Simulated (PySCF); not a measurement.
## Two-component Hartree-Fock for Am⁸⁰⁺ (americium, charge +80)

Start: [Ne] 3s2 3p3; 3p1/2 filled at m_j = -1/2, +1/2; 3p3/2 filled at m_j = +3/2. Calculated with PySCF 2.14 in an even-tempered Gaussian basis (17 s from 33 bohr⁻², ratio 2.4; 15 p from 43 bohr⁻², ratio 2.4; 4 d from 140 bohr⁻², ratio 2.6; 4 f from 220 bohr⁻², ratio 2.6): generalised Hartree-Fock with the X2C-1e Hamiltonian and a Gaussian nucleus; one run each with spin-orbit coupling (SO) switched off, then screened by Boettger's factors.

| spinor shell | electrons | ε, spin-free (eV) | ε, screened SO (eV) | weight of nominal j (screened SO) | rms radius, screened SO (bohr) |
| --- | --- | --- | --- | --- | --- |
| 1s1/2 | 2 | -133489.3 | -133369.4 | 1.000 | 0.0145 |
| 2s1/2 | 2 | -31350.6 | -31305.6 | 1.000 | 0.0582 |
| 2p1/2 | 2 | -27140.6 | -30541.6 | 1.000 | 0.0486 |
| 2p3/2 | 4 | -27140.6 | -25937.7 | 1.000 | 0.0582 |
| 3s1/2 | 2 | -12530.1 | -12514.1 | 1.000 | 0.142 |
| 3p1/2 | 2 | -11360.8 | -12240.4 | 1.000 | 0.133 |
| 3p3/2 | 1 | -11360.8 | -11006.9 | 1.000 | 0.149 |

```csv
quantity,spin-free,screened SO
E (hartree),-21733.43798,-21869.26810
M_J,3/2,3/2
⟨J²⟩,3.750,3.750
⟨L²⟩,0.000,2.715
⟨S²⟩,3.750,1.521
```

Each row is a mean over spinors that exchange with the open shell spreads.

Breit and QED terms are absent; they matter most for the inner s and p1/2 levels.

Densities and radii are taken from the X2C orbitals without a picture-change correction, which distorts them close to the nucleus.

Without spin-orbit coupling the j labels of p, d and f shells carry no meaning; the spin-free column gives the mean over the occupied spinors of each nl shell.

Of two timed runs behind this, the shorter took 3.3 s of wall time and the longer 7.2 s, on one thread of Arm Neoverse V2. The hosts were shared with other jobs, which can slow a run. Work shared with other runs, such as the integrals, isn't counted.
